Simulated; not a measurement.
Ba+, configuration [Kr] 4d10 5s2 5p5 6s2 (not the ground configuration).

Calculated with a radial shooting solver on a logarithmic mesh with Libxc functionals: non-relativistic Kohn-Sham, TPSS, spin-polarised, spherical densities, point nucleus; open shells are filled with parallel spins first (spin-orbit coupling, left out, can overturn this in heavy ions); meta-GGA in the generalised Kohn-Sham scheme; relativity is left out, which matters for an element this heavy.

Energy parts (eV):
part                      energy
total                 -214562.89
kinetic                214490.60
electron-nucleus      -507549.61
Hartree                 83694.80
exchange-correlation    -5198.67

Orbitals (lengths in bohr, moments of r in powers of bohr; r(90%) holds 90 % of the orbital's charge):
| orbital | occ. | eigenvalue (eV) | <r^2> | <1/r> | <r> | r(90%) |
|---|---|---|---|---|---|---|
| 1s up | 1 | -35610.16 | 0.0009833 | 55.48 | 0.02712 | 0.0482 |
| 1s down | 1 | -35610.10 | 0.0009833 | 55.48 | 0.02712 | 0.0482 |
| 2s up | 1 | -5485.722 | 0.01589 | 12.78 | 0.1164 | 0.179 |
| 2s down | 1 | -5485.702 | 0.01589 | 12.78 | 0.1164 | 0.179 |
| 2p up | 3 | -5174.186 | 0.01190 | 12.79 | 0.09900 | 0.160 |
| 2p down | 3 | -5174.142 | 0.01190 | 12.79 | 0.09900 | 0.160 |
| 3s up | 1 | -1168.068 | 0.1068 | 4.715 | 0.3060 | 0.448 |
| 3s down | 1 | -1168.031 | 0.1068 | 4.715 | 0.3060 | 0.448 |
| 3p up | 3 | -1034.753 | 0.1015 | 4.641 | 0.2962 | 0.443 |
| 3p down | 3 | -1034.704 | 0.1015 | 4.641 | 0.2962 | 0.443 |
| 3d up | 5 | -787.6718 | 0.08408 | 4.515 | 0.2671 | 0.417 |
| 3d down | 5 | -787.6181 | 0.08408 | 4.515 | 0.2671 | 0.417 |
| 4s up | 1 | -237.8770 | 0.5576 | 1.968 | 0.7034 | 1.01 |
| 4s down | 1 | -237.7750 | 0.5577 | 1.967 | 0.7035 | 1.01 |
| 4p up | 3 | -189.1337 | 0.6020 | 1.872 | 0.7280 | 1.06 |
| 4p down | 3 | -189.0274 | 0.6018 | 1.872 | 0.7280 | 1.06 |
| 4d up | 5 | -104.6227 | 0.7341 | 1.660 | 0.7954 | 1.20 |
| 4d down | 5 | -104.4810 | 0.7323 | 1.661 | 0.7947 | 1.19 |
| 5s up | 1 | -41.8237 | 3.165 | 0.7760 | 1.681 | 2.40 |
| 5s down | 1 | -40.9113 | 3.168 | 0.7773 | 1.681 | 2.41 |
| 5p up | 3 | -28.8062 | 3.969 | 0.6908 | 1.876 | 2.71 |
| 5p down | 2 | -27.9141 | 4.005 | 0.6892 | 1.883 | 2.73 |
| 6s up | 1 | -8.7461 | 19.47 | 0.2996 | 4.184 | 5.93 |
| 6s down | 1 | -8.6539 | 19.76 | 0.2967 | 4.217 | 5.97 |

The highest occupied level is 6s down at -8.654 eV. Summed over all electrons, <r^2> = 79.31 bohr^2, which gives a Langevin (diamagnetic) susceptibility term of -62.8 x 10^-6 cm^3/mol. The spin density at the nucleus is 0.0379 e/bohr^3 (1s -0.0455, 2s 0.0306, 3s 0.0479, 4s 0.1710, 5s -0.3269, 6s 0.1608). Virial ratio -V/T = 2.00034. The density falls to 0.001 e/bohr^3 at r = 5.32 bohr. The electron density at the nucleus is 1.244e+05 e/bohr^3.

The run behind this took 0.19 s on one thread (processor not recorded).
